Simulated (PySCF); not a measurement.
## Finite-field polarisability of Ar+ (argon, charge +1)

[Ne] 3s2 3p5, 2P determinant. All numbers are calculated (PySCF 2.14, no relativity, point nucleus, in aug-cc-pV(Q+d)Z (7s6p5d3f2g, 89 functions)). Frozen: [Ne]. Energy changes in a uniform field (μhartree):

```tsv
axis	F (au)	HF	MP2	CCSD	CCSD(T)
x	0.0055	-101.087	-101.660	-101.246	-101.444
x	0.011	-404.391	-406.689	-405.034	-405.827
y	0.0054	-99.800	-100.914	-100.472	-100.741
y	0.0108	-399.279	-403.744	-401.972	-403.051
```

By symmetry the remaining axis equals y.

Derive α along x at CCSD(T) from the two fields.

With ΔE = −αF²/2 − γF⁴/24, α = −(16 ΔE(F) − ΔE(2F))/(6F²) = 6.707 bohr³.

And the mean polarisability at each level?

The components xx, yy, zz at CCSD(T) are 6.707, 6.909, 6.909, the third axis being equal by symmetry to one of the two computed. Means: HF 6.791, MP2 6.854, CCSD 6.825, CCSD(T) 6.842 bohr³.
